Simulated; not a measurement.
Initial-state core-level shifts of the rutherfordium ion Rf+ when its valence configuration changes from [Rn] 5f14 6d1 7s2. Calculated with a radial shooting solver on a logarithmic mesh with Libxc functionals: scalar-relativistic Kohn-Sham, r2SCAN, spin-polarised, spherical densities, finite nucleus; open shells are filled with parallel spins first (spin-orbit coupling, left out, can overturn this in heavy ions); meta-GGA in the generalised Kohn-Sham scheme; Fermi nuclear charge, rms radius 5.95 fm (estimated from 0.836 A^(1/3) + 0.57 fm). Shifts are changes of the shell-averaged eigenvalues in eV (positive: less bound); the change of the density at the nucleus, which sets a Mossbauer isomer shift, is in e/bohr^3, on a base of 1.95e+07.

| valence | 1s | 3p | 3d | 4d | density at nucleus |
|---|---|---|---|---|---|
| 5f14 6d2 7s1 | +1.603 | +1.651 | +1.656 | +1.651 | -605 |
| 5f13 6d1 7s2 7p1 | -10.307 | -11.094 | -11.095 | -10.996 | +530 |
| 5f14 6d1 7p2 | -3.565 | -3.521 | -3.521 | -3.524 | -1196 |
| 5f14 7s2 7p1 | -3.483 | -3.512 | -3.518 | -3.511 | +109 |
| 5f14 6d1 7s1 7p1 | -1.730 | -1.712 | -1.712 | -1.714 | -586 |
| 5f14 6d2 7p1 | -0.334 | -0.264 | -0.259 | -0.266 | -1217 |
| 5f14 6d1 7s1.5 7p0.5 | -0.940 | -0.932 | -0.932 | -0.933 | -289 |
| 5f13.5 6d1 7s1.5 7p1 | -5.980 | -6.354 | -6.354 | -6.311 | -58 |
| 5f14 6d0.5 7s2 7p0.5 | -1.753 | -1.768 | -1.771 | -1.768 | +51 |

Time and hardware: 10 timed runs behind this took 0.43 to 0.5 s of wall time each (median 0.46 s), on one thread (processor not recorded).
